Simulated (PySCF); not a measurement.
**Po+ (polonium, charge +1) across methods**

[Xe] 4f14 5d10 6s1 6p3 7s1, high-spin 6S determinant (an excited configuration). All numbers are calculated (PySCF 2.14, scalar relativity by spin-free X2C-1e, in aug-cc-pwCVTZ-DK3 (11s10p8d5f1g, 125 functions)).

| method | E (hartree) | mean ε 6s α (eV) | mean ε 6p α (eV) | mean ε 7s α (eV) | Σ⟨r²⟩ (bohr²) | ⟨S²⟩ |
| --- | --- | --- | --- | --- | --- | --- |
| PBE | -22194.75 | -30.096 | -17.450 | -7.050 | 80.25 | 8.752 |
| r2SCAN | -22194.62 | -31.209 | -18.100 | -7.038 | 81.05 | 8.755 |
| UHF | -22188.37949 | -38.231 | -22.112 | -8.533 | 82.45 | 8.757 |
| LDA | -22181.37 | -30.282 | -17.570 | -7.262 | 79.88 | 8.752 |
| PBE0 | -22194.41 | -32.359 | -18.777 | -7.501 | 80.53 | 8.753 |

Spin-orbit coupling, which splits the p, d and f shells strongly at this Z, is absent. Spin-orbit coupling is strong in this species (close to jj coupling), so the high-spin LS determinant is a model state, not a physical level. The outer electron is Rydberg-like, and this basis confines it to a smaller radius and binds it less than a complete one would.
